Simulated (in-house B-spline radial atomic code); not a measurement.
Successive ionisation energies of berkelium; each step leads to the configuration of the next row (after the last: [Ar] 3d1). NIST's values go from ground level to ground level; the uncertainty of those that are theory runs from under 0.1 % in few-electron ions to several per cent in heavy many-electron ones. Computed with an all-electron radial atomic-structure program (B-spline basis): non-relativistic Hartree-Fock, average of the configuration, point nuclei.

This level leaves out relativity, spin-orbit splitting included, which matters for heavy ions.

```json
{"ion": "Bk59+", "configuration": "[Kr] 4d2", "ionisation energy (eV)": "3721.5", "tabulated value (eV)": "3797", "tabulated kind": "tabulated theory", "computed minus tabulated (eV)": "-75", "highest orbital": "4d", "largest mean radius (bohr)": "0.30626"}
{"ion": "Bk60+", "configuration": "[Kr] 4d1", "ionisation energy (eV)": "3802.5", "tabulated value (eV)": "3877", "tabulated kind": "tabulated theory", "computed minus tabulated (eV)": "-74", "highest orbital": "4d", "largest mean radius (bohr)": "0.30517"}
{"ion": "Bk61+", "configuration": "[Ar] 3d10 4s2 4p6", "ionisation energy (eV)": "4107.9", "tabulated value (eV)": "4202", "tabulated kind": "tabulated theory", "computed minus tabulated (eV)": "-94", "highest orbital": "4p", "largest mean radius (bohr)": "0.30409"}
{"ion": "Bk62+", "configuration": "[Ar] 3d10 4s2 4p5", "ionisation energy (eV)": "4185.0", "tabulated value (eV)": "4281", "tabulated kind": "tabulated theory", "computed minus tabulated (eV)": "-96", "highest orbital": "4p", "largest mean radius (bohr)": "0.30316"}
{"ion": "Bk63+", "configuration": "[Ar] 3d10 4s2 4p4", "ionisation energy (eV)": "4262.4", "tabulated value (eV)": "4365", "tabulated kind": "tabulated theory", "computed minus tabulated (eV)": "-103", "highest orbital": "4p", "largest mean radius (bohr)": "0.30225"}
{"ion": "Bk64+", "configuration": "[Ar] 3d10 4s2 4p3", "ionisation energy (eV)": "4340.3", "tabulated value (eV)": "4445", "tabulated kind": "tabulated theory", "computed minus tabulated (eV)": "-105", "highest orbital": "4p", "largest mean radius (bohr)": "0.30134"}
{"ion": "Bk65+", "configuration": "[Ar] 3d10 4s2 4p2", "ionisation energy (eV)": "4418.7", "tabulated value (eV)": "4940", "tabulated kind": "tabulated theory", "computed minus tabulated (eV)": "-521", "highest orbital": "4p", "largest mean radius (bohr)": "0.30043"}
{"ion": "Bk66+", "configuration": "[Ar] 3d10 4s2 4p1", "ionisation energy (eV)": "4497.4", "tabulated value (eV)": "5040", "tabulated kind": "tabulated theory", "computed minus tabulated (eV)": "-543", "highest orbital": "4p", "largest mean radius (bohr)": "0.29954"}
{"ion": "Bk67+", "configuration": "[Ar] 3d10 4s2", "ionisation energy (eV)": "4687.9", "tabulated value (eV)": "5270", "tabulated kind": "tabulated theory", "computed minus tabulated (eV)": "-582", "highest orbital": "4s", "largest mean radius (bohr)": "0.29865"}
{"ion": "Bk68+", "configuration": "[Ar] 3d10 4s1", "ionisation energy (eV)": "4769.2", "tabulated value (eV)": "5360", "tabulated kind": "tabulated theory", "computed minus tabulated (eV)": "-591", "highest orbital": "4s", "largest mean radius (bohr)": "0.29755"}
{"ion": "Bk69+", "configuration": "[Ar] 3d10", "ionisation energy (eV)": "8529.7", "tabulated value (eV)": "8500", "tabulated kind": "tabulated theory", "computed minus tabulated (eV)": "30", "highest orbital": "3d", "largest mean radius (bohr)": "0.15676"}
{"ion": "Bk70+", "configuration": "[Ar] 3d9", "ionisation energy (eV)": "8710.0", "tabulated value (eV)": "8670", "tabulated kind": "tabulated theory", "computed minus tabulated (eV)": "40", "highest orbital": "3d", "largest mean radius (bohr)": "0.15618"}
{"ion": "Bk71+", "configuration": "[Ar] 3d8", "ionisation energy (eV)": "8891.7", "tabulated value (eV)": "8850", "tabulated kind": "tabulated theory", "computed minus tabulated (eV)": "42", "highest orbital": "3d", "largest mean radius (bohr)": "0.15559"}
{"ion": "Bk72+", "configuration": "[Ar] 3d7", "ionisation energy (eV)": "9074.9", "tabulated value (eV)": "9050", "tabulated kind": "tabulated theory", "computed minus tabulated (eV)": "25", "highest orbital": "3d", "largest mean radius (bohr)": "0.15501"}
{"ion": "Bk73+", "configuration": "[Ar] 3d6", "ionisation energy (eV)": "9259.5", "tabulated value (eV)": "9240", "tabulated kind": "tabulated theory", "computed minus tabulated (eV)": "20", "highest orbital": "3d", "largest mean radius (bohr)": "0.15444"}
{"ion": "Bk74+", "configuration": "[Ar] 3d5", "ionisation energy (eV)": "9445.6", "tabulated value (eV)": "9420", "tabulated kind": "tabulated theory", "computed minus tabulated (eV)": "26", "highest orbital": "3d", "largest mean radius (bohr)": "0.15387"}
{"ion": "Bk75+", "configuration": "[Ar] 3d4", "ionisation energy (eV)": "9633.2", "tabulated value (eV)": "9880", "tabulated kind": "tabulated theory", "computed minus tabulated (eV)": "-247", "highest orbital": "3d", "largest mean radius (bohr)": "0.1533"}
{"ion": "Bk76+", "configuration": "[Ar] 3d3", "ionisation energy (eV)": "9822.3", "tabulated value (eV)": "10070", "tabulated kind": "tabulated theory", "computed minus tabulated (eV)": "-248", "highest orbital": "3d", "largest mean radius (bohr)": "0.15273"}
{"ion": "Bk77+", "configuration": "[Ar] 3d2", "ionisation energy (eV)": "10012.8", "tabulated value (eV)": "10280", "tabulated kind": "tabulated theory", "computed minus tabulated (eV)": "-267", "highest orbital": "3d", "largest mean radius (bohr)": "0.15217"}
```

Question: Where is the largest jump?

Answer: From Bk68+ to Bk69+, by a factor of 1.79 (4769.2 to 8529.7 eV); the highest orbital goes from 4s to 3d.

Time and hardware: 20 timed runs behind this needed 0.03 to 0.1 s of wall time each (median 0.05 s), on one thread (processor not recorded).
